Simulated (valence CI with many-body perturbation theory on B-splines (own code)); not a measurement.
# Ra⁴⁷⁺: calculated level list

Method: relativistic CI+MBPT: five valence electrons over a frozen Dirac-Fock core [Kr], radial functions for each j: 7 s, 7 p, 8 d, 6 f, 4 g, 1 h, with the one-electron correlation potential Σ1 (screened to all orders), the two-electron term Σ2, the three-electron term Σ3, Breit, model QED; selected single and double excitations, second order for the rest, scaled by the run's own slope (own B-spline code, finite nucleus).

No measured spectrum was set against this ion. As an estimate, large intervals hold to a few tenths of a per cent, small ones and those within an open d or f shell to about a per cent. Among the levels kept, up to 390 cm⁻¹ of a level comes from second order outside the variational space, and about a tenth of that is noise between levels of different J, which matters for small intervals. Only levels of the ground parity were solved; by the run's estimate the other parity begins above the list, which can be wrong where configurations are misplaced.

Levels 1 to 33 of 33, with energies above the lowest level, (4d3/2^4 4d5/2) J=5/2. "Leading %" is the weight of the configuration and term that name the level; weights of strongly mixed levels are sums over their largest components and can fall short, so below about 35 % the name and the second component can differ from the true leading terms, or belong to a minority configuration. In the jj column 3d3/2^4 stands for four electrons in 3d with j = 3/2. Lifetimes count E1, E2, E3, M1 and M2 decay at the calculated energies, and are blank where another channel may lead or the interval is too uncertain; long ones can be off by a factor of two.

```csv
No.,Configuration,Term,J,E (eV),Leading %,Second component,Lifetime,g,Leading jj
1,4d5,2D,5/2,0.00,26,24 % 4d5 4P,,1.258,4d3/2^4 4d5/2 (98 %)
2,4d5,6S,5/2,38.57,33,22 % 4d5 2F,1.06 μs,1.333,4d3/2^3 4d5/2^2 (96 %)
3,4d5,4G,7/2,44.32,31,25 % 4d5 2F,2.26 μs,1.170,4d3/2^3 4d5/2^2 (99 %)
4,4d5,4D,3/2,45.13,38,27 % 4d5 4P,1.06 μs,1.138,4d3/2^3 4d5/2^2 (99 %)
5,4d5,2H,11/2,45.54,45,30 % 4d5 4G,,1.098,4d3/2^3 4d5/2^2 (99 %)
6,4d5,2G,9/2,47.89,34,24 % 4d5 4G,1.70 ms,1.133,4d3/2^3 4d5/2^2 (98 %)
7,4d5,2D,5/2,49.66,37,23 % 4d5 4D,55.6 μs,1.126,4d3/2^3 4d5/2^2 (97 %)
8,4d5,4P,1/2,51.53,37,34 % 4d5 2S,269 μs,1.749,4d3/2^3 4d5/2^2 (95 %)
9,4d5,2F,7/2,51.70,40,36 % 4d5 2G,48.0 μs,1.065,4d3/2^3 4d5/2^2 (99 %)
10,4d5,2D,3/2,60.45,64,18 % 4d5 4F,13.0 μs,0.803,4d3/2^3 4d5/2^2 (95 %)
11,4d5,6S,5/2,82.29,37,26 % 4d5 2D,531 ns,1.331,4d3/2^2 4d5/2^3 (96 %)
12,4d5,4D,7/2,86.77,52,42 % 4d5 4G,930 ns,1.212,4d3/2^2 4d5/2^3 (99 %)
13,4d5,4G,11/2,87.50,50,49 % 4d5 2I,1.38 μs,1.095,4d3/2^2 4d5/2^3 (99 %)
14,4d5,4G,9/2,88.23,64,34 % 4d5 2G,1.39 μs,1.145,4d3/2^2 4d5/2^3 (98 %)
15,4d5,4D,1/2,90.09,78,18 % 4d5 2S,743 ns,0.435,4d3/2^2 4d5/2^3 (98 %)
16,4d5,2I,13/2,90.47,100,,6.94 μs,1.070,4d3/2^2 4d5/2^3 (100 %)
17,4d5,4P,3/2,91.15,53,35 % 4d5 4F,555 ns,1.164,4d3/2^2 4d5/2^3 (98 %)
18,4d5,2F,5/2,91.55,42,33 % 4d5 4D,987 ns,1.020,4d3/2^2 4d5/2^3 (98 %)
19,4d5,2H,9/2,94.61,52,47 % 4d5 4F,861 ns,1.105,4d3/2^2 4d5/2^3 (100 %)
20,4d5,2G,7/2,95.59,61,35 % 4d5 2F,2.77 μs,0.985,4d3/2^2 4d5/2^3 (99 %)
21,4d5,4F,5/2,96.28,65,26 % 4d5 2D,804 ns,1.053,4d3/2^2 4d5/2^3 (99 %)
22,4d5,2D,3/2,96.40,82,16 % 4d5 4D,2.07 μs,0.864,4d3/2^2 4d5/2^3 (95 %)
23,4d5,4P,1/2,99.43,48,42 % 4d5 2P,1.12 μs,1.749,4d3/2^2 4d5/2^3 (92 %)
24,4d5,2G,7/2,99.88,48,32 % 4d5 2F,1.61 μs,1.032,4d3/2^2 4d5/2^3 (98 %)
25,4d5,2G,9/2,104.03,80,10 % 4d5 2H,2.93 μs,1.104,4d3/2^2 4d5/2^3 (98 %)
26,4d5,2P,3/2,110.75,74,23 % 4d5 2D,2.81 μs,1.183,4d3/2^2 4d5/2^3 (98 %)
27,4d5,2D,5/2,113.05,81,9 % 4d5 2F,1.71 μs,1.180,4d3/2^2 4d5/2^3 (97 %)
28,4d5,4P,5/2,131.47,34,26 % 4d5 2F,355 ns,1.252,4d3/2 4d5/2^4 (97 %)
29,4d5,2F,7/2,136.15,28,27 % 4d5 4F,516 ns,1.184,4d3/2 4d5/2^4 (99 %)
30,4d5,4D,3/2,137.39,32,28 % 4d5 2D,416 ns,1.013,4d3/2 4d5/2^4 (99 %)
31,4d5,2H,11/2,137.46,54,27 % 4d5 2I,663 ns,1.075,4d3/2 4d5/2^4 (99 %)
32,4d5,2G,9/2,140.40,50,20 % 4d5 4F,726 ns,1.118,4d3/2 4d5/2^4 (98 %)
33,4d5,2D,5/2,142.52,57,23 % 4d5 2F,659 ns,1.110,4d3/2 4d5/2^4 (97 %)
```

The ionisation energy to 4d4 3P_0 of the next ion comes out as 2545.5 eV (NIST: 2544 ± 4 eV (theoretical)). All 33 levels together are meant to be complete up to 142.95 eV.

Time and hardware: the run behind this needed 80 s on one thread of Intel Xeon 6975P-C (Granite Rapids). The host was shared, so the time is rough.
